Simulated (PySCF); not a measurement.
The numbers are results of TPSSh-D3(BJ)/def2-TZVP // PBE0-D3(BJ)/def2-SVP run with PySCF, not measurements. Gas-phase values, no solvent. Delta-SCF ions had no search for a lower state. Excitations are Tamm–Dancoff values on a coarser integration grid. The basis has no diffuse functions, so Rydberg states are missing or too high.

Reference species: [Al(Cl)3(N(CH3)3)] (neutral, multiplicity 1).

| Quantity | Result |
|---|---|
| vertical ionisation energy (Delta-SCF) | 10.02 eV |
| S1 oscillator strength | 0.000 |
| S1 excitation (TDA) | 7.42 eV |
| dipole moment | 6.40 D |

Changed species: [Al(Cl)3(CH3CN)] (adduct with CH3CN; the reference has adduct with N(CH3)3).

Question: Predict the effect on the vertical ionisation energy (Delta-SCF), S1 oscillator strength, S1 excitation (TDA) and dipole moment.

Answer: the vertical ionisation energy (Delta-SCF) falls by 0.21 eV, to 9.81 eV; the S1 oscillator strength is nearly the same; the S1 excitation (TDA) drops by 2.36 eV, to 5.06 eV; the dipole moment increases by 3.39 D, to 9.79 D.
